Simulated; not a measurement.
Born–Oppenheimer molecular dynamics of BF3 + H2S (7 atoms, charge 0, multiplicity 1). It goes on from the last frame of an earlier run, with new velocities.

The calculation used RKS PBE-D4/def2-SVP.

- ensemble: NVT, Langevin thermostat
- time step: 0.5 fs
- steps asked: 100
- set temperature: 300 K
- friction: 0.005 /fs
- temperature schedule: 25 steps to 300 K, then 75 steps to 10 K
- seed: 29124

Frames 0.5 fs apart, positions in Å, forces in eV/Å.

Velocities at 35 fs (Å/ps):

```
S -4.16 -0.91 6.20
H 7.29 11.11 -3.48
H 14.51 -16.08 0.45
F -1.33 0.17 -0.87
B 1.47 4.31 -8.89
F -2.15 3.02 5.85
F 3.84 4.68 -3.06
```

```xyz
7
Properties=species:S:1:pos:R:3:forces:R:3 time_fs=35 energy_less_start_eV=-0.047 T=309
S 0.637 0.516 -1.520 0.15 0.47 0.12
H 0.971 -0.780 -1.348 0.00 -0.28 -0.04
H -0.495 0.226 -2.202 -0.16 -0.14 -0.05
F 1.030 -0.610 1.350 -0.58 0.22 0.10
B -0.160 0.017 1.359 0.86 0.82 0.46
F -0.265 1.217 1.969 0.10 -0.83 -0.49
F -1.241 -0.593 0.928 -0.37 -0.27 -0.11
7
Properties=species:S:1:pos:R:3:forces:R:3 time_fs=35.5 energy_less_start_eV=-0.042 T=294
S 0.635 0.516 -1.517 0.21 0.60 0.16
H 0.974 -0.776 -1.350 0.04 -0.39 -0.01
H -0.489 0.217 -2.202 -0.26 -0.15 -0.11
F 1.029 -0.610 1.350 -0.55 0.24 0.09
B -0.159 0.019 1.355 0.90 0.90 0.57
F -0.266 1.218 1.972 0.12 -0.90 -0.55
F -1.239 -0.591 0.926 -0.45 -0.30 -0.15
7
Properties=species:S:1:pos:R:3:forces:R:3 time_fs=36 energy_less_start_eV=-0.036 T=278
S 0.633 0.515 -1.514 0.25 0.69 0.19
H 0.977 -0.772 -1.352 0.08 -0.47 0.01
H -0.482 0.209 -2.202 -0.33 -0.16 -0.16
F 1.028 -0.610 1.349 -0.53 0.25 0.08
B -0.158 0.021 1.351 0.93 0.98 0.68
F -0.267 1.219 1.975 0.14 -0.95 -0.60
F -1.237 -0.588 0.925 -0.53 -0.33 -0.20
7
Properties=species:S:1:pos:R:3:forces:R:3 time_fs=36.5 energy_less_start_eV=-0.031 T=272
S 0.631 0.515 -1.511 0.27 0.73 0.21
H 0.980 -0.769 -1.354 0.11 -0.51 0.02
H -0.477 0.200 -2.203 -0.39 -0.15 -0.19
F 1.028 -0.609 1.349 -0.50 0.25 0.07
B -0.157 0.024 1.347 0.95 1.04 0.77
F -0.268 1.220 1.977 0.15 -1.00 -0.65
F -1.235 -0.586 0.923 -0.60 -0.36 -0.23
7
Properties=species:S:1:pos:R:3:forces:R:3 time_fs=37 energy_less_start_eV=-0.028 T=263
S 0.629 0.515 -1.508 0.28 0.72 0.22
H 0.984 -0.768 -1.356 0.13 -0.51 0.03
H -0.473 0.191 -2.204 -0.41 -0.14 -0.20
F 1.027 -0.609 1.348 -0.46 0.26 0.06
B -0.156 0.026 1.343 0.95 1.09 0.84
F -0.269 1.222 1.980 0.17 -1.03 -0.69
F -1.233 -0.584 0.922 -0.65 -0.38 -0.26
7
Properties=species:S:1:pos:R:3:forces:R:3 time_fs=37.5 energy_less_start_eV=-0.026 T=255
S 0.627 0.515 -1.505 0.27 0.68 0.21
H 0.987 -0.769 -1.358 0.14 -0.48 0.03
H -0.469 0.182 -2.206 -0.41 -0.13 -0.20
F 1.026 -0.609 1.348 -0.42 0.26 0.06
B -0.155 0.029 1.339 0.93 1.11 0.91
F -0.270 1.222 1.982 0.19 -1.05 -0.73
F -1.231 -0.581 0.920 -0.69 -0.39 -0.28
7
Properties=species:S:1:pos:R:3:forces:R:3 time_fs=38 energy_less_start_eV=-0.026 T=264
S 0.625 0.515 -1.502 0.24 0.58 0.18
H 0.992 -0.770 -1.360 0.14 -0.41 0.03
H -0.467 0.172 -2.208 -0.37 -0.10 -0.17
F 1.025 -0.609 1.347 -0.38 0.26 0.05
B -0.153 0.032 1.336 0.89 1.11 0.95
F -0.270 1.223 1.984 0.20 -1.05 -0.75
F -1.230 -0.579 0.919 -0.72 -0.39 -0.30
7
Properties=species:S:1:pos:R:3:forces:R:3 time_fs=38.5 energy_less_start_eV=-0.027 T=265
S 0.623 0.515 -1.498 0.19 0.45 0.14
H 0.996 -0.773 -1.362 0.12 -0.31 0.03
H -0.466 0.162 -2.211 -0.31 -0.06 -0.13
F 1.024 -0.609 1.346 -0.33 0.27 0.05
B -0.151 0.035 1.333 0.83 1.08 0.97
F -0.271 1.223 1.986 0.22 -1.04 -0.77
F -1.228 -0.577 0.917 -0.72 -0.38 -0.30
7
Properties=species:S:1:pos:R:3:forces:R:3 time_fs=39 energy_less_start_eV=-0.029 T=264
S 0.621 0.515 -1.495 0.13 0.29 0.09
H 1.000 -0.776 -1.364 0.11 -0.19 0.03
H -0.466 0.152 -2.214 -0.23 -0.02 -0.07
F 1.023 -0.608 1.346 -0.28 0.27 0.05
B -0.149 0.039 1.330 0.74 1.02 0.98
F -0.272 1.224 1.988 0.24 -1.01 -0.78
F -1.227 -0.575 0.915 -0.71 -0.36 -0.31
7
Properties=species:S:1:pos:R:3:forces:R:3 time_fs=39.5 energy_less_start_eV=-0.030 T=262
S 0.619 0.515 -1.492 0.06 0.12 0.02
H 1.005 -0.779 -1.366 0.09 -0.07 0.03
H -0.466 0.141 -2.218 -0.13 0.04 0.00
F 1.022 -0.608 1.345 -0.22 0.27 0.05
B -0.147 0.043 1.328 0.64 0.94 0.98
F -0.272 1.224 1.990 0.26 -0.97 -0.78
F -1.225 -0.573 0.913 -0.68 -0.33 -0.30
7
Properties=species:S:1:pos:R:3:forces:R:3 time_fs=40 energy_less_start_eV=-0.030 T=256
S 0.617 0.516 -1.489 -0.02 -0.05 -0.06
H 1.009 -0.783 -1.368 0.07 0.05 0.03
H -0.467 0.131 -2.221 -0.03 0.09 0.07
F 1.021 -0.608 1.345 -0.16 0.28 0.05
B -0.145 0.047 1.325 0.52 0.84 0.95
F -0.273 1.224 1.991 0.27 -0.91 -0.77
F -1.224 -0.571 0.912 -0.64 -0.30 -0.29
7
Properties=species:S:1:pos:R:3:forces:R:3 time_fs=40.5 energy_less_start_eV=-0.029 T=249
S 0.615 0.516 -1.486 -0.09 -0.21 -0.13
H 1.013 -0.786 -1.371 0.05 0.16 0.04
H -0.468 0.121 -2.224 0.06 0.14 0.14
F 1.020 -0.608 1.344 -0.10 0.28 0.06
B -0.142 0.051 1.323 0.39 0.72 0.92
F -0.274 1.224 1.993 0.29 -0.85 -0.75
F -1.223 -0.569 0.910 -0.59 -0.25 -0.27
```

Of the whole run (50 fs, mean temperature of the second half 244 K): The schedule's set-point averaged 107 K over the second half and the system 244 K, so it lags behind the ramp. A run of 0.05 ps of so small a system gives no equilibrium averages.

Run time: 2.3 min on 1 thread of AMD EPYC 7B13 (Zen 3), on a shared host, peak memory 0.14 GiB.
